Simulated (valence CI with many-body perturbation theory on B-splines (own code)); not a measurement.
Level structure of At⁸⁰⁺

Calculated by relativistic CI+MBPT: three valence electrons over a frozen Dirac-Fock core [He], radial functions for each j: 11 s, 11 p, 9 d, 7 f, 5 g, 2 h, 1 i, with the one-electron correlation potential Σ1 (screened to all orders), the two-electron term Σ2, the three-electron term Σ3, Breit, model QED; selected single and double excitations, second order for the rest (own B-spline code, finite nucleus).

The last digits are not significant, and no measured levels were compared; by estimate large intervals hold to a few tenths of a per cent, small ones and those within an open d or f shell to about a per cent.

Levels 46 to 90 of 103, with energies above the lowest level, (2s^2 2p1/2) J=1/2. "Leading %" is the weight of the configuration and term that name the level; weights of strongly mixed levels are sums over their largest components and can fall short. In the jj column 3d3/2^4 stands for four electrons in 3d with j = 3/2.

| No. | Configuration | Term | J | E (× 10³ cm⁻¹) | Leading % | g | Leading jj |
| --- | --- | --- | --- | --- | --- | --- | --- |
| 46 | 2s2p3s | ²P° | 1/2 | 144870 | 90 | 0.823 | 2s 2p3/2 3s (100 %) |
| 47 | 2s2p3p | ⁴P | 3/2 | 144910 | 45 | 1.607 | 2s 2p3/2 3p1/2 (100 %) |
| 48 | 2s2p3p | ²D | 5/2 | 144910 | 44 | 1.287 | 2s 2p3/2 3p1/2 (100 %) |
| 49 | 2s2p3s | ²P° | 3/2 | 144950 | 82 | 1.365 | 2s 2p3/2 3s (100 %) |
| 50 | 2s2p3p | ²P | 1/2 | 145770 | 46 | 1.261 | 2s 2p3/2 3p1/2 (99 %) |
| 51 | 2s2p3p | ²D | 3/2 | 145780 | 61 | 0.957 | 2s 2p3/2 3p1/2 (99 %) |
| 52 | 2p²3s | ⁴P | 3/2 | 146870 | 88 | 1.637 | 2p1/2 2p3/2 3s (99 %) |
| 53 | 2p²3s | ²P | 1/2 | 146970 | 66 | 1.280 | 2p1/2 2p3/2 3s (99 %) |
| 54 | 2p²3s | ²D | 5/2 | 147010 | 65 | 1.288 | 2p1/2 2p3/2 3s (100 %) |
| 55 | 2p²3s | ²D | 3/2 | 147090 | 64 | 0.934 | 2p1/2 2p3/2 3s (100 %) |
| 56 | 2p²3p | ⁴P° | 1/2 | 147530 | 49 | 1.722 | 2p1/2 2p3/2 3p1/2 (100 %) |
| 57 | 2p²3p | ⁴D° | 3/2 | 147580 | 54 | 1.110 | 2p1/2 2p3/2 3p1/2 (100 %) |
| 58 | 2p²3p | ²F° | 5/2 | 147670 | 51 | 1.023 | 2p1/2 2p3/2 3p1/2 (100 %) |
| 59 | 2p²3p | ²P° | 3/2 | 148170 | 44 | 1.286 | 2p1/2 2p3/2 3p1/2 (99 %) |
| 60 | 2s2p3p | ⁴D | 7/2 | 151330 | 100 | 1.389 | 2s 2p3/2 3p3/2 (100 %) |
| 61 | 2s2p3p | ²P | 3/2 | 151440 | 55 | 1.463 | 2s 2p3/2 3p3/2 (100 %) |
| 62 | 2s2p3p | ⁴P | 5/2 | 151630 | 53 | 1.377 | 2s 2p3/2 3p3/2 (100 %) |
| 63 | 2s2p3p | ²S | 1/2 | 151680 | 47 | 1.326 | 2s 2p3/2 3p3/2 (100 %) |
| 64 | 2s2p3d | ⁴D° | 5/2 | 152020 | 44 | 1.202 | 2s 2p3/2 3d3/2 (100 %) |
| 65 | 2s2p3d | ⁴D° | 3/2 | 152080 | 43 | 1.295 | 2s 2p3/2 3d3/2 (100 %) |
| 66 | 2s2p3d | ²F° | 7/2 | 152100 | 45 | 1.176 | 2s 2p3/2 3d3/2 (99 %) |
| 67 | 2s2p3d | ⁴P° | 1/2 | 152140 | 82 | 2.112 | 2s 2p3/2 3d3/2 (100 %) |
| 68 | 2s2p3p | ²D | 5/2 | 152290 | 71 | 1.248 | 2s 2p3/2 3p3/2 (100 %) |
| 69 | 2s2p3p | ²P | 3/2 | 152480 | 57 | 1.216 | 2s 2p3/2 3p3/2 (100 %) |
| 70 | 2s2p3p | ²S | 1/2 | 152520 | 59 | 1.712 | 2s 2p3/2 3p3/2 (100 %) |
| 71 | 2s2p3d | ²D° | 3/2 | 152910 | 62 | 0.893 | 2s 2p3/2 3d3/2 (97 %) |
| 72 | 2s2p3d | ²F° | 5/2 | 152940 | 68 | 0.915 | 2s 2p3/2 3d3/2 (100 %) |
| 73 | 2s2p3d | ²P° | 1/2 | 153040 | 72 | 0.596 | 2s 2p3/2 3d3/2 (99 %) |
| 74 | 2s2p3d | ⁴F° | 9/2 | 153530 | 100 | 1.298 | 2s 2p3/2 3d5/2 (100 %) |
| 75 | 2s2p3d | ²D° | 5/2 | 153770 | 41 | 1.296 | 2s 2p3/2 3d5/2 (98 %) |
| 76 | 2s2p3d | ⁴D° | 7/2 | 153820 | 51 | 1.265 | 2s 2p3/2 3d5/2 (97 %) |
| 77 | 2s2p3d | ²D° | 3/2 | 153900 | 37 | 1.159 | 2s 2p3/2 3d5/2 (91 %) |
| 78 | 2s2p3d | ²P° | 1/2 | 154060 | 70 | 0.892 | 2s 2p3/2 3d5/2 (83 %) |
| 79 | 2p²3p | ⁴D° | 5/2 | 154210 | 51 | 1.396 | 2p1/2 2p3/2 3p3/2 (99 %) |
| 80 | 2p²3p | ²P° | 1/2 | 154280 | 32 | 1.449 | 2p1/2 2p3/2 3p3/2 (84 %) |
| 81 | 2p²3p | ²F° | 7/2 | 154300 | 56 | 1.204 | 2p1/2 2p3/2 3p3/2 (84 %) |
| 82 | 2p²3p | ²D° | 3/2 | 154320 | 49 | 1.100 | 2p1/2 2p3/2 3p3/2 (93 %) |
| 83 | 2p²3p | ⁴S° | 3/2 | 154550 | 34 | 1.416 | 2p1/2 2p3/2 3p3/2 (99 %) |
| 84 | 2s2p3d | ²F° | 7/2 | 154580 | 61 | 1.165 | 2s 2p3/2 3d5/2 (86 %) |
| 85 | 2p²3p | ²D° | 5/2 | 154580 | 47 | 1.165 | 2p1/2 2p3/2 3p3/2 (70 %) |
| 86 | 2s2p3d | ²P° | 3/2 | 154730 | 70 | 1.249 | 2s 2p3/2 3d5/2 (99 %) |
| 87 | 2s2p3d | ²D° | 5/2 | 154750 | 42 | 1.135 | 2s 2p3/2 3d5/2 (71 %) |
| 88 | 2p²3d | ⁴F | 5/2 | 154780 | 52 | 0.942 | 2p1/2 2p3/2 3d3/2 (100 %) |
| 89 | 2p²3d | ⁴F | 3/2 | 154780 | 43 | 0.913 | 2p1/2 2p3/2 3d3/2 (100 %) |
| 90 | 2p²3d | ⁴D | 1/2 | 154850 | 78 | 0.261 | 2p1/2 2p3/2 3d3/2 (100 %) |

Timing: the run behind this took 84 s on one thread of AMD EPYC 9R45 (Zen 5). The host was shared, so the time is rough.
